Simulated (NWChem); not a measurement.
|  | SMILES | formula | geometry optimised at |
|---|---|---|---|
| A | [F][GeH] | GeHF, singlet | PBE0/def2-SVP |
| B | [Cl][SnH] | SnHCl, singlet | PBE0/def2-SVP |
| C | [F][Sn][Br] | SnBrF, singlet | PBE0/def2-SVP |
| D | F[Si]1(N)OCO1 | CH4FNO2Si | B3LYP/6-31G* (spherical d) |

**Question.** Rank by lowest singlet excitation energy, lowest first, as NWChem gives it at PBE0/def2-SVP, TDA; def2 core potentials past Kr. Flexible species stand in one conformer each, which need not be the lowest.

**Answer.** B (2.74 eV), A (3.08 eV), C (3.88 eV), D (7.83 eV)
